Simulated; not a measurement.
Consider the ligand exchange at a W–Cl bond: `C[O][W]([OH])([Cl])([O]C)([O]C)[O]C` + H–F → `C[O][W]([OH])([F])([O]C)([O]C)[O]C` + HCl.

Gas-phase electronic energies from the program, PBE0-D4/def2-TZVP geometries. CCSD(T)/CBS adds triple-zeta CCSD(T) − MP2 to the extrapolated MP2 energy (def2 sets, frozen cores). This one scheme is used for every species. DFT in def2-TZVPP. B3LYP here is the variant with VWN-RPA as its local correlation; programs differ in this. Elements past krypton have def2 core potentials. For W outer-core shells are correlated without core-valence functions, which leaves a few kJ/mol of doubt a bond. One conformer a species, not always the lowest.

| level | ΔE (kJ/mol) |
| --- | --- |
| PBE-QIDH | 1.9 |
| r2SCAN | -16.0 |
| B3LYP | -22.4 |
| r2SCANh | -14.2 |
| BHLYP | -21.9 |
| CCSD/def2-TZVPP | -10.3 |
| SCS-MP2/def2-QZVPP | 6.9 |
| HF/CBS(def2) | -27.2 |

Question: What does CCSD(T)/CBS give? (An estimate is asked.)

Answer: The calculation gave: +3.7 kJ/mol. The listed levels differ from it by -1.8, -19.7, -26.1, -17.9, -25.6, -14.0, 3.2, -30.9 kJ/mol.

Largest T1 diagnostic among the species: 0.021, so the coupled-cluster value is less sure than usual.

In def2-TZVPP, CCSD(T) changes the Hartree–Fock value by +23.2 kJ/mol (the triples alone add +6.7 kJ/mol) and MP2 changes it by +42.0 kJ/mol. The D4 term adds +13.5 kJ/mol with B3LYP and +7.5 kJ/mol with PBE0; it sums over pairs of atoms, weighted by their polarisabilities, and B3LYP, whose exchange is more repulsive, gets the larger term.

CCSD(T)/CBS has its own doubt, a few kJ/mol and more with outer-core shells, so smaller differences from it don't rank the levels.

Wall times of runs on species here (2 to 24 atoms): CCSD(T)/def2-QZVPP single point (2 runs), 0.75 to 0.95 s each on 2 threads; CCSD(T)/def2-TZVPP single point (4 runs), 0.25 s to 12 min each on 2 to 11 threads, plus one NVIDIA H100 GPU for 2 of the runs. The processor was AMD EPYC 7R13 (where recorded). Some hosts and some GPUs were shared, and the program was a development build.
